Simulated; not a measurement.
Q: Predict a relaxed structure of `Cc1csc(-c2sc(-c3sc(-c4sc(-c5sc(-c6sc(-c7sc(-c8sc(-c9sc(-c%10sccc%10C)cc9C)cc8C)cc7C)cc6C)cc5C)cc4C)cc3C)cc2C)c1`, charge 0, singlet, at PBE-D4/def2-SVP.

A: 
```xyz
102

C    -3.851  -17.120    3.547
C    -3.381  -15.693    3.529
C    -3.205  -14.908    4.658
S    -2.648  -13.314    4.276
C    -2.660  -13.656    2.554
C    -2.275  -12.633    1.606
S    -2.464  -10.946    2.036
C    -1.787  -10.400    0.513
C    -1.641   -9.005    0.181
S    -1.140   -8.587   -1.447
C    -1.171   -6.866   -1.102
C    -0.836   -5.869   -2.085
S    -0.868   -4.178   -1.610
C    -0.390   -3.638   -3.207
C    -0.214   -2.232   -3.476
S     0.126   -1.132   -2.152
C     0.174    0.259   -3.219
C     0.450    1.572   -2.691
S     1.309    1.724   -1.171
C     1.224    3.477   -1.208
C     1.788    4.306   -0.175
S     1.713    6.050   -0.367
C     2.524    6.333    1.161
C     2.763    7.680    1.615
S     1.776    8.992    0.996
C     2.642   10.191    1.937
C     2.265   11.582    1.868
S     0.646   12.008    1.351
C     0.967   13.726    1.489
C    -0.024   14.731    1.181
S     0.399   16.422    1.395
C    -1.159   16.947    0.868
C    -1.970   15.878    0.544
C    -1.343   14.605    0.716
C    -2.033   13.302    0.427
C     2.276   13.920    1.934
C     3.021   12.731    2.152
C     4.454   12.725    2.600
C     3.647    9.571    2.683
C     3.731    8.162    2.513
C     4.754    7.309    3.207
C     2.845    5.113    1.759
C     2.440    3.966    1.024
C     2.681    2.562    1.498
C     0.564    3.886   -2.371
C     0.124    2.835   -3.214
C    -0.630    3.063   -4.493
C    -0.070   -0.146   -4.534
C    -0.291   -1.540   -4.696
C    -0.589   -2.177   -6.023
C    -0.237   -4.738   -4.053
C    -0.482   -5.996   -3.441
C    -0.358   -7.301   -4.175
C    -1.563   -6.665    0.224
C    -1.833   -7.847    0.957
C    -2.274   -7.842    2.393
C    -1.459  -11.507   -0.275
C    -1.725  -12.767    0.322
C    -1.413  -14.079   -0.341
C    -3.069  -14.970    2.333
H    -4.062  -17.466    4.577
H    -3.089  -17.801    3.110
H    -4.778  -17.248    2.949
H    -3.373  -15.191    5.705
H    -1.391   18.018    0.828
H    -3.003   15.992    0.187
H    -2.102   12.660    1.331
H    -1.497   12.709   -0.343
H    -3.063   13.478    0.061
H     2.700   14.923    2.090
H     4.918   13.718    2.448
H     5.051   11.974    2.044
H     4.549   12.480    3.680
H     4.303   10.120    3.370
H     5.181    6.548    2.523
H     4.320    6.761    4.072
H     5.584    7.929    3.596
H     3.331    5.039    2.739
H     3.180    2.563    2.487
H     1.735    1.989    1.596
H     3.327    1.993    0.796
H     0.391    4.947   -2.603
H    -1.047    4.088   -4.527
H    -1.466    2.344   -4.607
H     0.024    2.945   -5.384
H    -0.061    0.551   -5.381
H    -0.919   -1.418   -6.758
H    -1.383   -2.945   -5.936
H     0.305   -2.681   -6.451
H     0.090   -4.647   -5.096
H    -0.080   -7.130   -5.232
H    -1.309   -7.875   -4.163
H     0.416   -7.958   -3.723
H    -1.657   -5.661    0.662
H    -2.272   -6.813    2.800
H    -3.301   -8.249    2.510
H    -1.611   -8.463    3.031
H    -1.008  -11.405   -1.273
H    -0.668  -13.946   -1.149
H    -1.012  -14.815    0.386
H    -2.317  -14.535   -0.800
H    -3.185  -15.396    1.328
```
 This is one stationary point.

Single mean-field runs in def2-SVP are fitted with def2-universal-jkfit.

Run time: a run of the PBE-D4/def2-SVP relaxation behind this (102 atoms in its input) needed 5.6 min on one NVIDIA H100 GPU, with 11 threads of AMD EPYC 7R13. Launch command: `dft run in.yaml --threads 11 --pin off --events-out ev --progress --plain --max-ram 174080MiB --backend cuda --devices 0, --max-vram 75GiB`. The host was shared, and the program was a development build.
